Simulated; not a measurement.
Results of a calculation; reference values are marked as such.
Species: Bk52+. Configuration: [Kr] 4d9. Code: a radial shooting solver on a logarithmic mesh with Libxc functionals. Model: scalar-relativistic Kohn-Sham, PBE, spin-polarised, spherical densities, finite nucleus; open shells are filled with parallel spins first (spin-orbit coupling, left out, can overturn this in heavy ions); Fermi nuclear charge, rms radius 5.82 fm (estimated from 0.836 A^(1/3) + 0.57 fm).

Unscreened Slater integrals over Kohn-Sham orbitals (cm^-1). They are taken over the spin-up orbitals. Empty in this configuration: 5s.

integral,value
"F0(4d,4d)",671820
"F2(4d,4d)",341420
"F4(4d,4d)",232720
"F0(4d,4p)",670300
"F2(4d,4p)",342070
"G1(4d,4p)",424880
"G3(4d,4p)",272450
"F0(4d,4s)",689650
"G2(4d,4s)",342990
"F0(4d,5s)",479960
"G2(4d,5s)",57271
"F0(4p,4p)",670860
"F2(4p,4p)",347930
"F0(4p,4s)",689650
"G1(4p,4s)",459190
"F0(4p,5s)",479870
"G1(4p,5s)",50787
"F0(4s,4s)",711140
"F0(4s,5s)",486150
"G0(4s,5s)",36940
"F0(5s,5s)",406850

Derived for the open shells (J is the average intra-shell exchange parameter used in DFT+U). 4d: Racah B = F2/49 - 5 F4/441 = 4329 cm^-1, C = 35 F4/441 = 18470 cm^-1, C/B = 4.27, F4/F2 = 0.682, J = (F2 + F4)/14 = 41010 cm^-1.

Run time: the calculation behind this took 0.18 s of wall time on one thread (processor not recorded).
